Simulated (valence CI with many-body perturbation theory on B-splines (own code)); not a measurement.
The numbers below are computed, except where a source is named.
## Mt95+ in three bases

Level of theory: valence CI with perturbative core correlation (CI+MBPT): four valence electrons over a frozen Dirac-Fock core [Ne], a basis of 9 s, 9 p, 8 d, 6 f, 3 g, 1 h functions for each j, with the one-electron correlation potential Σ1 (screened to all orders), the two-electron term Σ2, the three-electron term Σ3, Breit, model QED; selected single and double excitations, second order for the rest, scaled by the run's own slope (own B-spline code, finite nucleus).

No measured spectrum was set against this ion. As an estimate, large intervals hold to a few tenths of a per cent, small ones and those within an open d or f shell to about a per cent.

The reference run has the lowest level (3s^2 3p1/2^2) J=0 and an ionisation energy of 17916.2 eV. Its largest variational space holds 20000 state functions.

Levels are named by their leading jj configuration (3d3/2^4 stands for four electrons in 3d with j = 3/2), which in mixed levels can hold well under half, so a name can repeat and another be missing.

Changed runs:
A. basis 6 s, 6 p, 5 d, 3 f, 1 g
B. basis 5 s, 5 p, 4 d, 2 f

Excitation energies of the reference run in eV, and shifts in cm⁻¹:

```tsv
Level	Reference	A	B
(3s^2 3p1/2 3p3/2) J=1	2552.9	+17	-307
(3s^2 3p1/2 3p3/2) J=2	2565.6	+168	+154
(3s 3p1/2^2 3p3/2) J=2	2875.5	-1.1	-391
(3s 3p1/2^2 3p3/2) J=1	2909.0	+75	-88
(3s^2 3p1/2 3d3/2) J=2	2913.2	+259	+300
(3s^2 3p1/2 3d3/2) J=1	3004.9	+478	+1333
(3s 3p1/2^2 3d3/2) J=1	3244.8	+122	-71
(3s 3p1/2^2 3d3/2) J=2	3258.2	+255	+409
(3s^2 3p1/2 3d5/2) J=2	3428.6	+313	+538
(3s^2 3p1/2 3d5/2) J=3	3433.4	+476	+1044
(3s 3p1/2^2 3d5/2) J=3	3752.5	+274	+295
(3s 3p1/2^2 3d5/2) J=2	3778.0	+449	+1033
Ionisation energy (eV)	17916.2	-0.016	-0.13
```

Run times: 3 timed runs behind this took 10 to 31 s of wall time each, on one thread of Arm Neoverse V1. The hosts were shared with other jobs.
